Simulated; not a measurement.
A set of 12 reactions (ligand exchange), with CCSD(T)/CBS values in kJ/mol:

| reaction | ΔE |
| --- | --- |
| `Cl[SiH2]C[SiH2]Cl` + NH₃ → `N[SiH2]C[SiH2]Cl` + HCl | 51.8 |
| `OP(O)[SeH]` + H₂Se → `[SeH][SeH]` + `OPO` | 29.4 |
| `C#CC[SiH](F)Cl` + `S[SiH2]Cl` → `F[SiH](Cl)S[SiH2]Cl` + `C#CC` | -59.9 |
| `C[Se][GeH2][OH]` + `NCF` → `[OH][GeH2][NH]CF` + `C[SeH]` | 47.0 |
| `C=CBI` + HBr → `C=CBBr` + HI | -12.4 |
| `C[O][Zr]([NH2])([F])[I]` + NH₃ → `[NH2][Zr]([NH2])([F])[I]` + CH₃OH | 85.3 |
| `FBS` + `C#C[SeH]` → `C#C[Se]BF` + H₂S | 6.9 |
| `O=C[SiH2]Br` + `BO` → `BO[SiH2]Br` + `C=O` | -108.2 |
| `CC[CH](F)[AlH2]` + `N[Si]1(Cl)CO1` → `[AlH2][NH][Si]1(Cl)CO1` + `CCCF` | -141.6 |
| `O[SiH2][GaH][OH]` + H–F → `[OH][GaH][SiH2]F` + H₂O | -35.3 |
| `[SH][Al]([Cl])[Br]` + H–F → `[F][Al]([SH])[Cl]` + HBr | -16.8 |
| `B[SiH](F)F` + `COCN` → `BNCOC` + `F[SiH2]F` | -177.6 |

Calculated with an electronic-structure code (gas phase, PBE0-D4/def2-TZVP geometries, no zero-point term in ΔE). CCSD(T)/CBS is the MP2 limit (def2-TZVPP, def2-QZVPP) plus CCSD(T) − MP2 in def2-TZVPP, frozen cores. This one scheme is used for every species. DFT in def2-TZVPP. B3LYP here is the variant with VWN-RPA as its local correlation; programs differ in this. Elements past krypton have def2 core potentials. For Br, Ga, Ge, I, Se, Zr outer-core shells are correlated without core-valence functions, which leaves a few kJ/mol of doubt a bond. Scalar relativity is left out up to krypton. Each species was taken in one conformer, which may not be the lowest.

Give the mean, mean absolute and largest difference (level minus CCSD(T)/CBS, kJ/mol) for: r2SCAN-D4, B3LYP-D4, ωB97X-V, ωB97M-V, B2PLYP, PBE, PBE0, B3LYP, MP2/def2-TZVPP, SCS-MP2/def2-TZVPP, CCSD/def2-TZVPP, MP2/def2-QZVPP, SCS-MP2/def2-QZVPP, HF/CBS(def2). (Best estimate.)

The program gave:
```json
{"level": "r2SCAN-D4", "mean": "1.4", "mean absolute": "3.3", "largest": "8.4"}
{"level": "B3LYP-D4", "mean": "-0.5", "mean absolute": "2.8", "largest": "-8.1"}
{"level": "ωB97X-V", "mean": "-0.3", "mean absolute": "3.1", "largest": "-6.5"}
{"level": "ωB97M-V", "mean": "-0.4", "mean absolute": "2.4", "largest": "-5.1"}
{"level": "B2PLYP", "mean": "-1.2", "mean absolute": "3.0", "largest": "-10.2"}
{"level": "PBE", "mean": "4.1", "mean absolute": "5.8", "largest": "22.1"}
{"level": "PBE0", "mean": "2.8", "mean absolute": "4.3", "largest": "12.0"}
{"level": "B3LYP", "mean": "-0.7", "mean absolute": "4.9", "largest": "-14.6"}
{"level": "MP2/def2-TZVPP", "mean": "-0.8", "mean absolute": "2.8", "largest": "-9.6"}
{"level": "SCS-MP2/def2-TZVPP", "mean": "-2.4", "mean absolute": "3.7", "largest": "-6.6"}
{"level": "CCSD/def2-TZVPP", "mean": "-1.9", "mean absolute": "3.5", "largest": "-6.4"}
{"level": "MP2/def2-QZVPP", "mean": "-0.5", "mean absolute": "3.2", "largest": "-9.0"}
{"level": "SCS-MP2/def2-QZVPP", "mean": "-2.1", "mean absolute": "2.9", "largest": "-6.5"}
{"level": "HF/CBS(def2)", "mean": "-5.7", "mean absolute": "8.6", "largest": "-22.4"}
```

The largest T1 diagnostic in the set is 0.015, for `C=O` (customary mark 0.02).

CCSD(T)/CBS is a level of theory with its own doubt, and the functionals carry their triple-zeta basis error, so these figures describe this set and don't rank the functionals.

Wall times of runs on species here (2 to 13 atoms): PBE0-D4/def2-TZVPP single point (45 runs), 0.15 to 13 s each on 2 to 4 threads, plus one NVIDIA H100 GPU for one of the runs; r2SCAN-D4/def2-TZVPP single point (45 runs), 0.45 to 16 s each on 2 to 4 threads, plus one NVIDIA H100 GPU for one of the runs; wB97X-V/def2-TZVPP single point (45 runs), 0.4 to 30 s each on 2 to 4 threads, plus one NVIDIA H100 GPU for one of the runs; CCSD(T)/def2-QZVPP single point (15 runs), 0.75 s to 3.1 min each on 2 to 4 threads, plus one NVIDIA H100 GPU for 2 of the runs; CCSD(T)/def2-TZVPP single point (45 runs), 0.25 s to 5.6 min each on 2 to 4 threads, plus one NVIDIA H100 GPU for 6 of the runs; PBE0-D4/def2-TZVP vibrational analysis (35 runs), 0.8 s to 3.2 min each on 2 to 4 threads, plus one NVIDIA H100 GPU for 3 of the runs. They ran on various AMD EPYC, Arm Neoverse and Intel Xeon processors (where recorded). Some hosts and some GPUs were shared, so the times are rough. The program was a development build.
